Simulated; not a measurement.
CH3FSi, SMILES `F[C][SiH3]` (excited singlet) (charge 0, multiplicity 1). This singlet is an excited state, 0.15 eV above the relaxed triplet at the level frozen-core CCSD(T)/cc-pVTZ.

Cartesian coordinates (Å):
SMILES: [SiH3][C]F
```xyz
6

F      2.1620    -0.3821     0.1789
C      1.3153     0.2451    -0.5934
Si    -0.5174     0.0342     0.0418
H     -0.7578    -0.7710     1.2720
H     -1.2201    -0.5605    -1.1257
H     -0.9820     1.4343     0.2264
```
Charge 0, multiplicity 1.

The restricted HF start is unstable towards unrestricted orbitals.

### Question
Give the natural occupations of the active orbitals, the CASSCF energy and the corrected energy for frozen-core SC-NEVPT2@CASSCF(2e,2o)/cc-pVTZ // PBE0-D3(BJ)/def2-TZVP.

### Answer

| Quantity | Result |
|---|---|
| natural occupations | 1.93, 0.07 |
| CASSCF energy | -427.9294 Ha |
| corrected energy | -428.4110 Ha |
